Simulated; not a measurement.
A set of 12 reactions (group exchange), with CCSD(T)/CBS values in kJ/mol:

```csv
reaction,ΔE
`[SiH3][CH]1[NH][GeH2]1` + `C#COC` → `COC#C[SiH3]` + `[CH2]1[NH][GeH2]1`,-39.6
`[NH2][Al]([F])[O][SiH3]` + `ClC1C=C1` → `[SiH3]C1(Cl)C=C1` + `[NH2][Al]([OH])[F]`,114.9
`O[SiH]([SiH3])Cl` + `[SiH3]C(Cl)Br` → `O[Si]([SiH3])([SiH3])Cl` + `ClCBr`,-3.7
`F[C@@H]([SiH3])[C@@H](F)Cl` + `C=CC=C` → `C=CC(=C)[SiH3]` + `FCC(F)Cl`,-25.4
`CC([SiH3])CO` + `[CH3][AlH][S][SiH3]` → `[SiH3][AlH][S][SiH3]` + `CC(C)CO`,19.2
`N[SiH2]O[SiH3]` + `FC[TeH]` → `N[SiH2]C(F)[TeH]` + `O[SiH3]`,125.3
`[Cl][Al]([Cl])[I]` + `C=C` → `C=[CH][Al]([Cl])[Cl]` + HI,133.6
`F[SiH2][SbH2]` + `NCCS` → `SC[SiH2][SbH2]` + `NCF`,139.9
`C=C[Se]CC` + `C[SiH3]` → `CC[Se][SiH2]C` + `C=C`,-93.6
`[CH3][AlH][I]` + `[SiH3]OCI` → `[CH3][AlH][O][SiH3]` + `ICI`,-33.2
`C[BH][GaH][CH3]` + `C=C=CF` → `C=C=C(F)BC` + `[CH3][GaH2]`,-59.6
`[CH3][Al]([Cl])[Cl]` + `CCBS` → `[CH3][Al]([Cl])[BH]S` + `CCCl`,238.7
```

Gas-phase electronic energies from the program, PBE0-D4/def2-TZVP geometries. CCSD(T)/CBS adds triple-zeta CCSD(T) − MP2 to the extrapolated MP2 energy (def2 sets, frozen cores). This one scheme is used for every species. DFT in def2-TZVPP. B3LYP here is the variant with VWN-RPA as its local correlation; programs differ in this. def2 core potentials past Kr. For Br, Ga, Ge, I, Sb, Se, Te outer-core shells are correlated without core-valence functions, which leaves a few kJ/mol of doubt a bond. Scalar relativity is left out up to krypton. Each species was taken in one conformer, which may not be the lowest.

(1) Give the mean, mean absolute and largest difference (level minus CCSD(T)/CBS, kJ/mol) for: PBE-D4, r2SCAN-D4, B3LYP-D4, ωB97X-V, ωB97M-V, B2PLYP, r2SCAN, B3LYP, SCS-MP2/def2-TZVPP, HF/def2-QZVPP, MP2/def2-QZVPP, SCS-MP2/def2-QZVPP, HF/CBS(def2), CCSD/CBS(def2). (Best estimate.)

The largest T1 diagnostic in the set is 0.013, for `F[SiH2][SbH2]` (customary mark 0.02).

CCSD(T)/CBS is a level of theory with its own doubt, and the functionals carry their triple-zeta basis error, so these figures describe this set and don't rank the functionals.

Results:

(1) Computed: 
```json
{"level": "PBE-D4", "mean": "-6.2", "mean absolute": "11.4", "largest": "-21.0"}
{"level": "r2SCAN-D4", "mean": "-1.0", "mean absolute": "5.8", "largest": "14.3"}
{"level": "B3LYP-D4", "mean": "-1.4", "mean absolute": "5.0", "largest": "-9.8"}
{"level": "ωB97X-V", "mean": "-0.7", "mean absolute": "4.5", "largest": "9.1"}
{"level": "ωB97M-V", "mean": "0.2", "mean absolute": "4.4", "largest": "-9.3"}
{"level": "B2PLYP", "mean": "0.5", "mean absolute": "4.7", "largest": "9.1"}
{"level": "r2SCAN", "mean": "-0.8", "mean absolute": "5.9", "largest": "14.1"}
{"level": "B3LYP", "mean": "-0.2", "mean absolute": "6.5", "largest": "11.1"}
{"level": "SCS-MP2/def2-TZVPP", "mean": "1.5", "mean absolute": "5.3", "largest": "8.5"}
{"level": "HF/def2-QZVPP", "mean": "6.4", "mean absolute": "11.6", "largest": "37.4"}
{"level": "MP2/def2-QZVPP", "mean": "1.9", "mean absolute": "4.9", "largest": "10.7"}
{"level": "SCS-MP2/def2-QZVPP", "mean": "2.0", "mean absolute": "5.2", "largest": "-7.9"}
{"level": "HF/CBS(def2)", "mean": "6.5", "mean absolute": "11.7", "largest": "37.7"}
{"level": "CCSD/CBS(def2)", "mean": "1.4", "mean absolute": "2.0", "largest": "5.7"}
```

Wall times of runs on species here (2 to 15 atoms): PBE-D4/def2-TZVPP single point (47 runs), 0.4 to 8.5 s each on 2 to 4 threads, plus one NVIDIA H100 GPU for 2 of the runs; B3LYP-D4/def2-TZVPP single point (47 runs), 0.4 to 20 s each on 2 to 4 threads, plus one NVIDIA H100 GPU for 2 of the runs; B97M-V/def2-TZVPP single point (34 runs), 0.9 to 26 s each on 2 to 4 threads; CCSD(T)/def2-QZVPP single point (4 runs), 2.6 to 71 s each on 2 threads, plus one NVIDIA H100 GPU for 3 of the runs; PBE0-D4/def2-TZVP relaxation (47 runs), 2 s to 3 min each on 2 to 4 threads, plus one NVIDIA H100 GPU for 4 of the runs; PBE0-D4/def2-TZVP vibrational analysis (33 runs), 3.6 s to 4.3 min each on 2 to 4 threads, plus one NVIDIA H100 GPU for one of the runs. They ran on various AMD EPYC, Arm Neoverse and Intel Xeon processors (where recorded). Some hosts and some GPUs were shared with other jobs. The program was a development build.
